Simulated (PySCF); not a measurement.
All of these have the formula C6H9NO. Method: TDDFT PBE0/def2-SVPD, vertical, gas phase, core orbitals frozen in the response (PySCF). Geometries: GFN2-xTB; one conformer of each isolated species. Triplets are in the Tamm–Dancoff approximation.

A. `CC1=C[C@H](NC=O)C1`
B. `CC(=O)N1CC=CC1`
C. `C=C/N=C\CC(C)=O`

Lowest singlet levels (six at most, fewer where fewer were computed) with oscillator strengths:

1. 215 nm (f 0.006); 200 nm (f 0.051); 191 nm (f 0.003); 185 nm (f 0.043); 181 nm (f 0.025); 178 nm (f 0.253); T1 4.34 eV
2. 303 nm (f 0.042); 281 nm (f 0.005); 233 nm (f 0.018); 208 nm (f 0.067); 202 nm (f 0.048); 196 nm (f 0.013); T1 3.34 eV
3. 216 nm (f 0.034); 215 nm (f 0.001); 203 nm (f 0.013); 196 nm (f 0.000); 188 nm (f 0.018); 182 nm (f 0.136); T1 4.34 eV

**Question.** Which spectrum belongs to which structure?

**Answer.** 1 = A, 2 = C, 3 = B.
- A: S1 at 5.76 eV, HOMO-1→LUMO+2 (32%), HOMO→LUMO+2 (22%), HOMO-2→LUMO+2 (10%); Löwdin shares by element: HOMO carbon 35% or more, oxygen 22%, nitrogen 14% (atoms not listed hold the other 29%); LUMO carbon 59% or more, hydrogen 7% or more (atoms not listed hold the other 34%); HOMO -7.09 and LUMO 0.09 eV.
- B: S1 at 5.74 eV, HOMO→LUMO (97%); Löwdin shares by element: HOMO nitrogen 32%, carbon 17% or more, oxygen 17% (atoms not listed hold the other 34%); LUMO carbon 74% or more, hydrogen 6% or more (atoms not listed hold the other 20%); HOMO -6.83 and LUMO 0.04 eV; point group Cs, 1 of its 6 listed states under f = 0.0005.
- C: S1 at 4.10 eV, HOMO→LUMO (81%); Löwdin shares by element: HOMO carbon 49% or more, nitrogen 32% (atoms not listed hold the other 19%); LUMO carbon 36% or more, oxygen 16%, nitrogen 16% (atoms not listed hold the other 32%); HOMO -6.74 and LUMO -1.29 eV.
A and B have S1 within 0.02 eV of each other; their strongest listed levels stand at 6.97 eV (f 0.253) and 6.81 eV (f 0.136).

Run times: 3 timed runs behind this (TDDFT PBE0/def2-SVPD; inputs of 17 atoms) took 42 to 76 s of wall time each, on one thread of Arm Neoverse V1 or Intel Xeon Platinum 8488C (where recorded). Some hosts were shared with other jobs.
